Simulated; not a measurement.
Reactions of CH5NSZn (`C[S][Zn][NH2]`).

Isolated molecules relaxed with PBE0-D4/def2-TZVP; ΔE leaves out vibrations. CCSD(T)/CBS is the MP2 limit (def2-TZVPP, def2-QZVPP) plus CCSD(T) − MP2 in def2-TZVPP, frozen cores. This one scheme is used for every species, atoms too. DFT in def2-TZVPP. No spin–orbit coupling; open shells (•) take unrestricted orbitals. Spin–orbit coupling would lower the free atoms: a little for C, S. Elements past krypton have def2 core potentials. For Br, Hf, In, Se outer-core shells are correlated without core-valence functions, so the limit isn't a true one: a few kJ/mol of doubt a bond, and 10 to 20 or more in all where bonds break to atoms. Scalar relativity is left out up to krypton. Each species was taken in one conformer, which may not be the lowest.

```
                                                                                     reaction  PBE-D4 (kJ/mol)  CCSD(T)/CBS(def2) (kJ/mol)
                                           `C[S][Zn][NH2]` + `OCF` → `[NH2][Zn][O]CF` + CH₃SH               38                          30
                                                 `C[S][Zn][NH2]` + H₂O → `C[S][Zn][OH]` + NH₃              -23                         -23
                                                  `C[S][Zn][NH2]` + H₂ → `[NH2][ZnH]` + CH₃SH               61                          66
                                `C[S][Zn][NH2]` + `[AlH2][Cl]` → `[NH2][Zn][AlH][Cl]` + CH₃SH               31                          45
                                            `C[S][Zn][NH2]` → C• + 5 H• + N• + S• + Zn (atom)             2878                        2826
              `C[S][Zn][NH2]` + `[OH][In]([Br])[Br]` → `C[S][Zn][Br]` + `[NH2][In]([OH])[Br]`              -12                         -22
`C[S][Zn][NH2]` + `[Cl][Hf]([Cl])([Cl])[SeH]` → `C[Se][Hf]([Cl])([Cl])[Cl]` + `[NH2][Zn][SH]`              -18                         -22
                         `C[S][Zn][NH2]` + `OB(F)O[SiH3]` → `COB(F)O[SiH3]` + `[NH2][Zn][SH]`               29                          28
                                           `C[S][Zn][NH2]` + `SBCl` → `C[S][ZnH]` + `NB(S)Cl`              -93                         -85
                                              `C[S][Zn][NH2]` + HBr → `[NH2][Zn][Br]` + CH₃SH              -57                         -68
```

Largest T1 diagnostic: 0.017, for Zn (atom).

Wall times of runs on species here (2 to 12 atoms): PBE-D4/def2-TZVPP single point (24 runs), 0.1 to 33 s each on 2 to 4 threads; CCSD(T)/def2-TZVPP single point (15 runs), 0.1 s to 5.4 min each on 2 to 4 threads, plus one NVIDIA H100 GPU for 3 of the runs; MP2/def2-QZVPP single point (7 runs), 4.3 to 92 s each on 2 to 4 threads, plus one NVIDIA H100 GPU for 2 of the runs; PBE0-D4/def2-TZVP vibrational analysis (22 runs), 0.15 s to 4.2 min each on 2 to 4 threads, plus one NVIDIA H100 GPU for 2 of the runs. They ran on various AMD EPYC, Arm Neoverse and Intel Xeon processors (where recorded). Some hosts and some GPUs were shared, and the program was a development build.
